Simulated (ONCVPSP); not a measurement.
Pseudopotential generation for At (Z = 85): ONCV, revPBE, fully relativistic.

| Property | Result |
| --- | --- |
| Element | astatine (At) |
| Generator | ONCVPSP 4.0.1 |
| Type | optimised norm-conserving Vanderbilt (ONCV) |
| Functional | revPBE |
| Relativity | fully relativistic |
| Frozen core | [Xe] 4f14 5d10 |
| Valence charge | 7 |
| Reference configuration | 6s1 6p6 |
| Partial waves | 6s: rc 1.45 bohr, ncon 3, nbas 8, qcut 5.5 1/bohr, 2 projectors, debl 2.6 Ha; 6p: rc 1.90 bohr, ncon 4, nbas 7, qcut 3.7 1/bohr, 3 projectors, debl 1 Ha |
| Local potential | polynomial inside 0.90 bohr (lpopt 4, dvloc0 4 Ha) |
| Core correction | Teter function, fcfact 2.5, rcfact 1.25 |

Open shells are filled in proportion to 2j + 1.

All-electron outer shells of the reference configuration (revPBE, scalar-relativistic, ld1.x):

| shell | level (eV) | outermost node (bohr) | outermost maximum (bohr) |
| --- | --- | --- | --- |
| 5p | -118.46 | 0.46 | 0.82 |
| 5d | -41.13 | 0.49 | 0.96 |
| 6s | -20.25 | 0.93 | 1.70 |
| 6p | -7.25 | 1.07 | 2.16 |

(1) Is a potential produced?

## Answers

(1) No. ONCVPSP 4.0.1 stopped with "ERROR pspot: first pseudo wave function has node, program will stop": the optimised pseudo-wave of the first projector has a node, so the radial equation cannot be inverted for a potential. It happened in the s channel.

The ONCVPSP run behind this lasted 0.4 s of wall time on one thread (processor not recorded).
